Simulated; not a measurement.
Consider the formal exchange of groups at the Si–B bond: `BCB(N)[SiH3]` + `BC=O` → `O=CB[SiH3]` + `BCBN`.

Program: an electronic-structure code. Geometries: PBE0-D4/def2-TZVP. ΔE: electronic, gas phase. CCSD(T)/CBS adds triple-zeta CCSD(T) − MP2 to the extrapolated MP2 energy (def2 sets, frozen cores). Functionals use def2-TZVPP. One conformer a species, not always the lowest.

(1) Is it downhill or uphill in electronic energy at CCSD(T)/CBS, and by how much? (Best estimate.)

(2) What do these levels give: PBE-D4, BLYP-D4, r2SCAN0-D4, BHLYP, RPA@PBE/def2-TZVPP, MP2/def2-SVP? (Best estimate.)

(3) What do rigid-rotor, harmonic-oscillator terms from PBE0-D4/def2-TZVP frequencies (298.15 K, 1 bar) make of the CCSD(T)/CBS value? (Estimate.)

Largest T1 diagnostic among the species: 0.021, so the coupled-cluster value is less sure than usual.

## Answers

(1) Computed: Downhill: ΔE = -1.6 kcal/mol.

(2) The calculation gave: PBE-D4 -2.1, BLYP-D4 -1.9, r2SCAN0-D4 -2.2, BHLYP -2.8, RPA@PBE/def2-TZVPP -1.2, MP2/def2-SVP -0.8 kcal/mol.

(3) The calculation gave: ΔZPE = +0.2 kcal/mol, ΔH = -1.4 kcal/mol, ΔS = 6 J/(mol·K), ΔG = -1.9 kcal/mol. Modes under 50 cm⁻¹ make the entropy rough.

In def2-TZVPP, CCSD(T) changes the Hartree–Fock value by +1.6 kcal/mol (the triples alone add +0.2 kcal/mol) and MP2 changes it by +2.0 kcal/mol. Leaving LDA and LC-ωPBE aside and taking each functional with its dispersion term where it has one, the values, not all of them listed here, spread over 1.2 kcal/mol, from B97M-V to revPBE-D4. The D4 term adds +1.2 kcal/mol with B3LYP and +0.7 kcal/mol with PBE0; it sums over pairs of atoms, weighted by their polarisabilities, and B3LYP, whose exchange is more repulsive, gets the larger term.

B3LYP here is the variant with VWN-RPA as its local correlation; programs differ in this.

Wall-clock times of runs on species here (6 to 14 atoms): revPBE-D4/def2-TZVPP single point (4 runs), 0.95 to 2.5 s each; PBE-D4/def2-TZVPP single point (4 runs), 1.1 to 3.1 s each; PBE0-D4/def2-TZVPP single point (4 runs), 1.1 to 3 s each; r2SCAN0-D4/def2-TZVPP single point (4 runs), 2 to 4.9 s each; PBE0-D4/def2-TZVP relaxation (4 runs), 17 to 85 s each; PBE0-D4/def2-TZVP vibrational analysis (4 runs), 29 s to 2.4 min each. They ran on 2 to 4 threads of Arm Neoverse V1 or Intel Xeon Platinum 8581C. The hosts were shared, and the program was a development build.
